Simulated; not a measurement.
**Si29H36 with surface Si-H replaced by Si-CH3: computed trends**

5 gas-phase species were relaxed and their properties computed with PBE0-D3(BJ)/def2-SVP // PBE-D3(BJ)/def2-SVP. The level after // gave the geometry.

Orbital energies are measured against the vacuum level.

A: Si29H36 nanodot (65 atoms, charge 0, multiplicity 1)
B: Si29H35(CH3)1 nanodot, groups spread as far apart as possible (68 atoms, charge 0, multiplicity 1)
C: Si29H34(CH3)2 nanodot, groups spread as far apart as possible (71 atoms, charge 0, multiplicity 1)
D: Si29H32(CH3)4 nanodot, groups spread as far apart as possible (77 atoms, charge 0, multiplicity 1)
E: Si29H30(CH3)6 nanodot, groups spread as far apart as possible (83 atoms, charge 0, multiplicity 1)

```csv
species,HOMO (eV),LUMO (eV),HOMO–LUMO gap (eV),dipole moment (D)
A,-7.17,-1.82,5.35,0.00
B,-7.10,-1.78,5.32,1.00
C,-7.07,-1.75,5.32,–
D,-6.98,-1.68,5.30,0.00
E,-6.89,-1.61,5.27,1.20
```

The HOMO runs from -7.17 eV (A) to -6.89 eV (E), a spread of 0.28 eV. The LUMO runs from -1.82 eV (A) to -1.61 eV (E), a spread of 0.21 eV. The HOMO–LUMO gap runs from 5.27 eV (E) to 5.35 eV (A), a spread of 0.08 eV. The dipole moment runs from 0.00 D (A) to 1.20 D (E), a spread of 1.20 D.

PBE-D3(BJ)/def2-SVP minus the first level at the same geometries, species by species (eV):

| species | HOMO–LUMO gap |
|---|---|
| A | -1.57 |
| B | -1.57 |
| C | -1.57 |
| D | -1.57 |
| E | -1.57 |

The mean shift of the HOMO–LUMO gap is -1.57 eV.

Limits: lone species in the gas phase, one start for each with no search for lower structures at the DFT level, no frequency check at the DFT level, no zero-point, thermal or spin–orbit terms unless named. Members left out of the table because their bonds changed, their electronic state was unstable or doubtful, or their runs didn't finish: 2.

Codes: unnamed code.
